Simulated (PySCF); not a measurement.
1,4-dioxane (C4H8O2) in its twist-boat conformation (D2, no centre of inversion), SMILES C1COCCO1.

Geometry: PBE0-D3(BJ)/def2-SVP. Only the twist-boat was computed. The real molecule takes the lower-energy chair (C2h), whose states and selection rules differ.

Method: TDDFT-CAM-B3LYP/def2-SVPD run with PySCF.

Vertical excitations. The molecule is in vacuum. State labels are in the subgroup D2.

```
state  symmetry  energy (eV)  λ (nm)      f                                              main pairs
-----  --------  -----------  ------  -----  ------------------------------------------------------
S1           B3         6.95     178  0.000                                          HOMO→LUMO 91 %
S2           B1         7.34     169  0.010                      HOMO−1→LUMO 76 %, HOMO→LUMO+3 17 %
S3           B2         7.66     162  0.001                                        HOMO→LUMO+2 96 %
S4            A         7.84     158  0.000                                        HOMO→LUMO+1 93 %
S5           B3         7.90     157  0.005                                        HOMO→LUMO+4 83 %
S6            A         8.04     154  0.000                                        HOMO−2→LUMO 93 %
S7           B1         8.14     152  0.015  HOMO→LUMO+3 42 %, HOMO−1→LUMO+4 31 %, HOMO−1→LUMO 18 %
S8            A         8.17     152  0.000                                      HOMO−1→LUMO+2 91 %
S9           B2         8.28     150  0.009                    HOMO−1→LUMO+1 83 %, HOMO→LUMO+5 14 %
S10          B1         8.61     144  0.026                    HOMO−1→LUMO+4 48 %, HOMO→LUMO+3 37 %
T1           B3         6.82     182      0                                          HOMO→LUMO 88 %
T2           B1         7.22     172      0                      HOMO−1→LUMO 69 %, HOMO→LUMO+3 18 %
T3           B3         7.47     166      0                                        HOMO→LUMO+4 78 %
T4           B2         7.49     166      0                                        HOMO→LUMO+2 93 %
```
Triplets are in the Tamm–Dancoff approximation, which puts them higher than full response would, so one can lie above its singlet here.
